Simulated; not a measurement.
Consider the ligand exchange at the Sn–N bond: `[NH2][SnH]([F])[Cl]` + CH₃SH → `C[S][SnH]([F])[Cl]` + NH₃.

Computed with an electronic-structure code on PBE0-D4/def2-TZVP structures; ΔE is electronic, products minus reactants. CCSD(T)/CBS adds triple-zeta CCSD(T) − MP2 to the extrapolated MP2 energy (def2 sets, frozen cores). This one scheme is used for every species. DFT in def2-TZVPP. HSE06 is defined as in plane-wave codes. Elements past krypton have def2 core potentials. For Sn outer-core shells are correlated without core-valence functions, which leaves a few kJ/mol of doubt a bond. One conformer a species, not always the lowest.

```
       level  ΔE (kJ/mol)
   revPBE-D4        -65.9
     PBE0-D4        -65.6
  r2SCANh-D4        -63.9
    HSE06-D4        -65.8
CAM-B3LYP-D4        -56.4
     ωB97X-V        -56.5
    PBE-QIDH        -60.4
 HF/def2-SVP        -57.5
```

Task: What does CCSD(T)/CBS give? (Best estimate.)

Result: The calculation gave: -61.7 kJ/mol. The listed levels differ from it by -4.2, -3.9, -2.2, -4.1, 5.3, 5.2, 1.3, 4.2 kJ/mol.

Largest T1 diagnostic among the species: 0.013.

The D4 term adds −7.7 kJ/mol with B3LYP and −4.5 kJ/mol with PBE0; it sums over pairs of atoms, weighted by their polarisabilities, and B3LYP, whose exchange is more repulsive, gets the larger term. At CCSD(T), def2-SVP lies +4.7 kJ/mol from the extrapolated value and def2-TZVPP +6.2 kJ/mol.

B3LYP here is the variant with VWN-RPA as its local correlation; programs differ in this.

CCSD(T)/CBS has its own doubt, a few kJ/mol and more with outer-core shells, so smaller differences from it don't rank the levels.

Wall-clock times of runs on species here (4 to 9 atoms): revPBE-D4/def2-TZVPP single point (4 runs), 0.3 to 2.5 s each; B3LYP-D4/def2-TZVPP single point (4 runs), 0.5 to 5.5 s each; HSE06-D4/def2-TZVPP single point (2 runs), 3.8 to 4 s each; CCSD(T)/def2-TZVPP single point (4 runs), 1.4 s to 4 min each. They ran on 2 to 4 threads of AMD EPYC 7R13 or Intel Xeon 6975P-C (where recorded). Some hosts were shared, and the program was a development build.
